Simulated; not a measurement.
Reactions of BClH$_{4}$OSi (`[SiH3]OBCl`).

Computed with an electronic-structure code on PBE0-D4/def2-TZVP structures; ΔE is electronic, products minus reactants. CBS: MP2 limit from def2 TZ/QZ plus the TZ coupled-cluster correction, frozen cores. This one scheme is used for every species, atoms too. DFT in def2-TZVPP. No spin–orbit coupling; open shells (•) take unrestricted orbitals. Spin–orbit coupling would lower the free atoms: a little for Cl. Elements past krypton have def2 core potentials. Bonds to Mg, Sn are less sure, by a few kJ/mol each and by 10 to 20 or more in all where they break to atoms, as the def2 sets lack core-valence functions. Each species was taken in one conformer, which may not be the lowest.

```
                                                         reaction  CCSD(T)/CBS(def2) (kJ/mol)
                       `[SiH3]OBCl` + Cl• → `[SiH3]O[B]Cl`• + HCl                           ?
                  `[SiH3]OBCl` + `C=CC` → `C/C=C\BCl` + `O[SiH3]`                         115
          `[SiH3]OBCl` + `OP[SiH3]` → `OP([SiH3])[SiH3]` + `OBCl`                          66
`[SiH3]OBCl` + `C=C[Si](N)(O)F` → `C=C[Si](N)(F)O[SiH3]` + `OBCl`                         -19
                          `[SiH3]OBCl` + NH₃ → `NBCl` + `O[SiH3]`                           ?
     `[SiH3]OBCl` + `[OH][Sn][OH]` → `[OH][Sn][O][SiH3]` + `OBCl`                         -21
                         `[SiH3]OBCl` + HCl → `ClBCl` + `O[SiH3]`                          56
                  `[SiH3]OBCl` + `[CH3]`• → `[SiH3]O[B]Cl`• + CH₄                          -7
   `[SiH3]OBCl` + `[NH2][Mg][OH]` → `[NH2][Mg][O][SiH3]` + `OBCl`                         -40
                        `[SiH3]OBCl` + `BS` → `BS[SiH3]` + `OBCl`                           ?
```

Question: Fill in the missing values. (An estimate is asked.)

Answer: The calculation gave: `[SiH3]OBCl` + Cl• → `[SiH3]O[B]Cl`• + HCl: +14.4 kJ/mol; `[SiH3]OBCl` + NH₃ → `NBCl` + `O[SiH3]`: +8.8 kJ/mol; `[SiH3]OBCl` + `BS` → `BS[SiH3]` + `OBCl`: +35.8 kJ/mol.

Largest T1 diagnostic: 0.018, for `[OH][Sn][OH]`.

Wall-clock times of runs on species here (2 to 15 atoms): PBE0-D4/def2-TZVPP single point (22 runs), 0.2 to 5.5 s each on 2 to 4 threads, plus one NVIDIA H100 GPU for one of the runs; PBE0-D4/def2-TZVP vibrational analysis (19 runs), 1.5 s to 3.8 min each on 2 to 4 threads. They ran on various AMD EPYC, Arm Neoverse and Intel Xeon processors (where recorded). Some hosts and some GPUs were shared with other jobs. The program was a development build.
